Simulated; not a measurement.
Reactions of `CC(C)C(C)S`.

Gas-phase electronic energies from the program, PBE0-D4/def2-TZVP geometries. CCSD(T)/CBS is the MP2 limit (def2-TZVPP, def2-QZVPP) plus CCSD(T) − MP2 in def2-TZVPP, frozen cores. This one scheme is used for every species. For K outer-core shells are correlated without core-valence functions, which leaves a few kJ/mol of doubt a bond. Scalar relativity is left out up to krypton. One conformer a species, not always the lowest.

Problem. Order these by ΔE at CCSD(T)/CBS, lowest first. (An estimate is asked.)
A. `CC(C)C(C)S` + `N[SiH](O)O` → `CO[SiH](N)O` + `CC(C)CS`
B. `CC(C)C(C)S` → `CCCCSC`
C. `CC(C)C(C)S` + `BC(C)F` → `CBC(C)F` + `CCC(C)S`
D. `CC(C)C(C)S` + `COC(=O)OC` → `CCOC(=O)OC` + `CC(C)CS`
E. `CC(C)C(C)S` → `CC(C)CCS`
F. `CC(C)C(C)S` + H₂ → `CC(C)CS` + CH₄
G. `CC(C)C(C)S` + `[SH][K]` → `C[S][K]` + `CCC(C)S`

Solution. F (-0.68 eV), C (-0.57 eV), D (-0.11 eV), E (+0.04 eV), B (+0.14 eV), G (+0.45 eV), A (+0.63 eV).

Largest T1 diagnostic: 0.013, for `COC(=O)OC`.

Wall times of runs on species here: PBE0-D4/def2-TZVP vibrational analysis (9 runs), 0.15 s to 4.3 min each. They ran on 2 to 4 threads of various AMD EPYC, Arm Neoverse and Intel Xeon processors (where recorded). Some shared hosts; development build.
